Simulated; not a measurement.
Results of a calculation; reference values are marked as such.
All-electron atom: Ds in [Rn] 5f14 6d9 7s1 (a chosen configuration; the ground configuration is not known). Code: a radial shooting solver on a logarithmic mesh with Libxc functionals. Model: scalar-relativistic Kohn-Sham, exchange-only r2SCAN, spin-polarised, spherical densities, finite nucleus; open shells are filled with parallel spins first (spin-orbit coupling, left out, can overturn this in heavy ions); meta-GGA in the generalised Kohn-Sham scheme; Fermi nuclear charge, rms radius 6.05 fm (estimated from 0.836 A^(1/3) + 0.57 fm).

Radial electron density D(r) = 4 pi r^2 rho(r):

r (bohr),D(r) (e/bohr),spin D(r)
0.002579,133.7,0.00392
0.003003,145.6,0.00400
0.003524,156.7,0.00392
0.004135,165.4,0.00364
0.004814,170.6,0.00316
0.005649,172.1,0.00243
0.00663,169.6,0.00152
0.007718,163.8,0.000577
0.009057,155.8,-0.000296
0.01054,148.5,-0.000778
0.01237,144.6,-0.000638
0.01452,147.5,0.000402
0.0169,158.7,0.00228
0.01984,178.4,0.00497
0.02309,200.8,0.00770
0.0271,221.0,0.0102
0.0318,229.4,0.0120
0.03702,222.7,0.0138
0.04345,204.0,0.0175
0.05099,185.6,0.0247
0.05936,181.7,0.0338
0.06965,196.8,0.0402
0.08109,218.7,0.0359
0.09516,227.8,0.0179
0.1117,209.0,-0.00199
0.13,176.2,-0.00251
0.1526,154.1,0.0258
0.179,160.3,0.0608
0.2084,175.3,0.0642
0.2446,168.6,0.0323
0.2847,133.7,0.0119
0.3341,91.47,0.0409
0.3921,70.75,0.0950
0.4565,70.67,0.113
0.5357,71.69,0.0884
0.6236,62.88,0.0692
0.7318,47.57,0.0850
0.8588,34.27,0.133
0.9998,25.77,0.221
1.173,19.49,0.396
1.377,14.35,0.652
1.603,10.26,0.891
1.881,6.902,1.02
2.19,4.571,0.965
2.57,2.818,0.762
3.016,1.605,0.502
3.511,0.8503,0.283
4.12,0.3821,0.126
4.835,0.1469,0.0443
5.628,0.05039,0.0125
6.605,0.01356,0.00217
7.689,0.003214,0.000151
9.023,0.0005678,-0.0000575

D(r) has 5 maxima, at r = 0.00556, 0.0321, 0.0929, 0.219, 0.507 bohr, and minima at 0.0127, 0.0570, 0.159, 0.418 bohr, inside which lie 1.78, 10.56, 30.27, 62.66 electrons.

The calculation behind this took 0.39 s of wall time on one thread (processor not recorded).
